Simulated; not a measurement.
Geometry (Å), basis def2-TZVPD:
```xyz
2

Cu     0.00000     0.00000    -0.04944
H      0.00000     0.00000     1.43366
```

Output of a run of the program:

```
WARN dft: RAYON_NUM_THREADS=1 ignored (pool sized by the plan → 1); use --threads N
Functional definition: CAM-B3LYP
integrals: 0.01 GiB planned
554 factors; integrals over basis functions are off by at most 8.9e-4 eV
integrals: 0.05 GiB planned
145 factors; integrals over basis functions are off by at most 3.8e-5 eV
mean field: 0.22 GiB planned
mean field evaluation 1: about -44655.8659 eV, gradient 1.8e1 eV
mean field evaluation 2: about -44653.3068 eV, gradient 4.9e1 eV
mean field evaluation 4: about -44656.6061 eV, gradient 8.6e-1 eV
mean field evaluation 8: about -44656.6330 eV, gradient 1.6e-1 eV
mean field evaluation 16: about -44656.6334 eV, gradient 1.2e-3 eV
mean field evaluation 32: about -44656.6334 eV, gradient 2.7e-5 eV
mean field -44656.63337687 eV, -1641.1010072466 hartree, gradient 2.7e-5 eV, S^2 2.002744; 2 other end points of the search recorded, 0 dependent functions left out
reference -44656.63347050 eV, -1641.1010106875 hartree; 16, 14 occupied and 41, 43 virtual orbitals, 554 factors
Total energy: -44656.63347050 eV, -1641.1010106875 hartree
```

### Question
Write an input that produces this run.

### Answer
One answer among several that fit: 
Input:
```yaml
crystal:
  periodic: [false, false, false]
  atoms:
    - {symbol: Cu, position_ang: [-0.00000000, -0.00000000, -0.04943660]}
    - {symbol: H, position_ang: [0.00000000, 0.00000000, 1.43366134]}
basis:
  gaussian:
    orbitals: def2-TZVPD
hamiltonian:
  xc: {name: CAM-B3LYP}
magnetization: {spin_polarized: true, initial_magnetization: 2}
```
